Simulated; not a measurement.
CH5FOSiTe can be A, `C[Si](O)(F)[TeH]`, or B, `OC[Te][SiH2]F`.

Gas-phase electronic energies from the program, PBE0-D4/def2-TZVP geometries. CBS: MP2 limit from def2 TZ/QZ plus the TZ coupled-cluster correction, frozen cores. DFT in def2-TZVPP. B3LYP here is the variant with VWN-RPA as its local correlation; programs differ in this. Elements past krypton have def2 core potentials. For Te outer-core shells are correlated without core-valence functions, which leaves a few kJ/mol of doubt a bond. Each species was taken in one conformer, which may not be the lowest.

Task: Which is lower in electronic energy at CCSD(T)/CBS, and by how much? (Estimate.)

Result: Computed: A, by 255.0 kJ/mol.

Task: Give E(B) − E(A) in kJ/mol with HF/def2-TZVPP, B3LYP-D4, MP2/def2-TZVPP, CCSD(T)/def2-TZVPP, PBE-D4, PBE0-D4, B2PLYP. (Estimate.)

Result: Computed: HF/def2-TZVPP 265.6, B3LYP-D4 249.2, MP2/def2-TZVPP 260.8, CCSD(T)/def2-TZVPP 255.6, PBE-D4 236.0, PBE0-D4 249.1, B2PLYP 253.4. None reverses the order clearly.

Largest T1 diagnostic: 0.012.

In def2-TZVPP, CCSD(T) changes the Hartree–Fock value by −10.0 kJ/mol (the triples alone add −4.4 kJ/mol) and MP2 changes it by −4.8 kJ/mol. From PBE to PBE0 (25 % exact exchange), in def2-TZVPP and without D4, E(B) − E(A) moves by +13.4 kJ/mol.

Wall-clock times of runs on species here (10 atoms): PBE-D4/def2-TZVPP single point (2 runs), 1.9 to 2.3 s each; B3LYP-D4/def2-TZVPP single point (2 runs), 3.7 to 4.7 s each; PBE0-D4/def2-TZVP relaxation (2 runs), 35 to 67 s each; CCSD(T)/def2-TZVPP single point (2 runs), 3.1 to 5 min each. They ran on 4 threads of AMD EPYC 9R14 or Arm Neoverse V2. The hosts were shared, and the program was a development build.
